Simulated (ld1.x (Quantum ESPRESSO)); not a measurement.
Building the PAW potential for Au (Z = 79) (PBE, scalar-relativistic).

Au, PAW, made with ld1.x (Quantum ESPRESSO) 7.5 (PBE, scalar-relativistic). Core [Kr] 4d10 4f14 5s2, reference 5p6 5d10 6s1 6p0. Waves: 6s (bound): rcut 1.80, rcutus 2.25 bohr; 6s channel at 0.55 Ry: rcut 1.80, rcutus 2.25 bohr; 5p (bound): rcut 1.50, rcutus 1.60 bohr; 6p (bound, empty): rcut 1.50, rcutus 1.60 bohr; 5d (bound): rcut 2.05, rcutus 2.40 bohr; 5d channel at 0.7 Ry: rcut 2.05, rcutus 2.40 bohr. Local part: all-electron potential smoothed inside 1.70 bohr (lloc = -1). Core correction: Bessel-smoothed model core, default radius (core density twice the valence density). Augmentation charge: GAUSS, radius 1.15 bohr.

Question: Does the generator finish with these settings?

Answer: Yes, a potential is produced and its reference levels are reproduced.

Question: What does a ghost test show?

Answer: Ghost state, extra bound levels that the all-electron valence spectrum of the same l lacks: s at -65.4 eV (p, d not tested). A true bound ghost makes a file unfit for plane-wave use. The logarithmic derivative shows an extra or strongly shifted pseudo pole above the reference energy (d near 0.81 Ry).

Question: Is the overlap operator S = 1 + Σ q|β⟩⟨β| positive definite (Bessel basis up to 400 Ry)?

Answer: No: its lowest eigenvalue is -2.770, in the d channel, so the generalised eigenproblem breaks down once the basis is large enough.

Its largest configuration-test error is +197 meV (5p6 5d10 6s0 6p0). Test run stopped at test 3 of 7 (negative rho).

Its overlap operator is not positive definite in a basis up to 400 Ry (lowest eigenvalue p -2.13, d -2.77), so the file is unfit for use: the generalised eigenproblem breaks down once the basis is large enough, and its test numbers describe a broken file.

Cost: the run behind this needed 3.8 s (wall time) on one thread (processor not recorded).
